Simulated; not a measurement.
C₇H₇, charge +1, singlet, geometry from GFN2-xTB (a state made from the parent by changing its charge); the program with MP2/6-31G**.

The program was given this input:
Input:
```yaml
crystal:
  periodic: [false, false, false]
  atoms:
    - {symbol: C, position_ang: [1.00775667, -0.50718919, 0.64955833]}
    - {symbol: C, position_ang: [1.57459594, -0.20790200, -0.44432636]}
    - {symbol: C, position_ang: [0.28616887, 0.67068807, -0.79474625]}
    - {symbol: C, position_ang: [-0.86067672, -0.30333945, -1.09620792]}
    - {symbol: C, position_ang: [-1.20690326, -0.89185840, 0.03565808]}
    - {symbol: C, position_ang: [-0.32488913, -0.28032693, 1.14656518]}
    - {symbol: C, position_ang: [-0.22362313, 1.17909873, 0.59808695]}
    - {symbol: H, position_ang: [2.45556630, -0.34108755, -1.02824420]}
    - {symbol: H, position_ang: [0.55776112, 1.41929589, -1.53534718]}
    - {symbol: H, position_ang: [-1.28266768, -0.41423195, -2.07663360]}
    - {symbol: H, position_ang: [-1.95628694, -1.63288285, 0.22907774]}
    - {symbol: H, position_ang: [-0.58026956, -0.46558062, 2.18081297]}
    - {symbol: H, position_ang: [0.48561711, 1.81115741, 1.12981011]}
    - {symbol: H, position_ang: [-1.19429584, 1.66830475, 0.53299621]}
basis:
  gaussian:
    orbitals: 6-31G__.json
total_charge: 1
magnetization: {spin_polarized: false}
correlation: {method: mp2, electrons: outside_noble_gas}
accuracy: high
```
The basis file holds 6-31G** in the JSON format of the Basis Set Exchange.

What the program printed (banner, timings and long lists left out):

```
Functional definition: HF
3396 factors; integrals over basis functions are off by at most 3.1e-9 eV
mean field evaluation 1: about -7307.7398 eV, gradient 4.0e1 eV
mean field evaluation 2: about -7307.8716 eV, gradient 4.0e1 eV
mean field evaluation 4: about -7312.1934 eV, gradient 5.0e0 eV
mean field evaluation 8: about -7312.2925 eV, gradient 3.4e-1 eV
mean field -7312.29434410 eV, -268.7218606945 hartree, gradient 5.2e-8 eV, S^2 0.000000; 0 other end points of the search recorded, 0 dependent functions left out; unrestricted orbitals would lower it
mean field evaluation 16: about -7312.1146 eV, gradient 2.8e0 eV
7 core orbitals not correlated
reference -7312.29434410 eV, -268.7218606945 hartree; 17, 17 occupied and 116, 116 virtual orbitals, 3396 factors
second order -25.03792340 eV of doubles, -0.00000000 eV of singles
Total energy: -7337.33226750 eV, -269.6419874081 hartree
```
